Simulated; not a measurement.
Reactions of C2H8OSeSi, SMILES `CO[SiH2][Se]C`.

Gas-phase electronic energies from the program, PBE0-D4/def2-TZVP geometries. CCSD(T)/CBS is the MP2 limit (def2-TZVPP, def2-QZVPP) plus CCSD(T) − MP2 in def2-TZVPP, frozen cores. DFT in def2-TZVPP. For Ge, Se outer-core shells are correlated without core-valence functions, which leaves a few kJ/mol of doubt a bond. Scalar relativity is left out up to krypton. One conformer a species, not always the lowest.

| reaction | MP2/CBS(def2) (kJ/mol) | PBE-D4 (kJ/mol) | CCSD(T)/CBS(def2) (kJ/mol) |
| --- | --- | --- | --- |
| `CO[SiH2][Se]C` + `O[SiH](O)O` → `CO[SiH2]O[SiH](O)O` + `C[SeH]` | -56 | -46 | -61 |
| `CO[SiH2][Se]C` + `Cl[B](Cl)[GeH3]` → `CO[SiH2][GeH3]` + `C[Se]B(Cl)Cl` | -20 | -25 | -18 |
| `CO[SiH2][Se]C` + `CCCC(C)C` → `CCCCC(C)C` + `C[Se][SiH2]O` | -57 | -47 | -53 |
| `CO[SiH2][Se]C` + `OBS` → `COBS` + `CO[SiH2][SeH]` | 58 | 51 | 50 |

Largest T1 diagnostic: 0.013, for `OBS`.

Wall-clock times of runs on species here: PBE0-D4/def2-TZVP vibrational analysis (8 runs), 20 s to 2.8 min each. They ran on 2 to 4 threads of Arm Neoverse V1 or Arm Neoverse V2 (where recorded). Some shared hosts; development build.
